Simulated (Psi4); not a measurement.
Someone meant to run TPSS/pcseg-1 (Psi4) on Br2, triplet, at a GFN2-xTB geometry (a higher spin typed on purpose: for a closed-shell molecule this is an excited state).

Psi4 was given this input:
```
memory 2 GB

molecule {
0 3
Br   -0.00000000   -0.00000000   -1.42665696
Br    0.00000000    0.00000000    1.42665696
}

set {
  basis pcseg-1
  reference uks
  scf_type dff
}

energy('tpss')
print_variables()
```

The log (banner, timings and long lists left out):

```
Traceback (most recent call last):
  File "psi4", line 375, in <module>
  File "<string>", line 23, in <module>

RuntimeError:
Fatal Error: DFF is not a valid choice
The most recent 5 function calls were:

psi::PsiException::PsiException(std::__cxx11::basic_string<char, std::char_traits<char>, std::allocator<char> >, char const*, int)
psi::Data::assign(std::__cxx11::basic_string<char, std::char_traits<char>, std::allocator<char> >)
psi::Options::set_global_str(std::__cxx11::basic_string<char, std::char_traits<char>, std::allocator<char> > const&, std::__cxx11::basic_string<char, std::char_traits<char>, std::allocator<char> > const&)

Printing out the relevant lines from the Psithon --> Python processed input file:
    Br    0.00000000    0.00000000    1.42665696
    """)
    core.IO.set_default_namespace("")
    core.set_global_option("BASIS", "pcseg-1")
    core.set_global_option("REFERENCE", "uks")
--> core.set_global_option("SCF_TYPE", "dff")
    energy('tpss')
    print_variables()

!----------------------------------------------------------------------------------!
!                                                                                  !
! Fatal Error: DFF is not a valid choice                                           !
! The most recent 5 function calls were:                                           !
! psi::PsiException::PsiException(std::__cxx11::basic_string<char,                 !
!     std::char_traits<char>, std::allocator<char> >, char const*, int)            !
! psi::Data::assign(std::__cxx11::basic_string<char, std::char_traits<char>,       !
!     std::allocator<char> >)                                                      !
! psi::Options::set_global_str(std::__cxx11::basic_string<char,                    !
!     std::char_traits<char>, std::allocator<char> > const&,                       !
!     std::__cxx11::basic_string<char, std::char_traits<char>,                     !
!     std::allocator<char> > const&)                                               !
!                                                                                  !
!----------------------------------------------------------------------------------!
```

### Question
What went wrong, and how is it mended?

### Answer
scf_type has a value that isn't offered. The program stops before any SCF cycle: `Fatal Error: DFF is not a valid choice`. Mend: df, pk, direct or cd, or the default.
```diff
   reference uks
-  scf_type dff
 }
```
The mended run converges to -5147.47822 Eh.
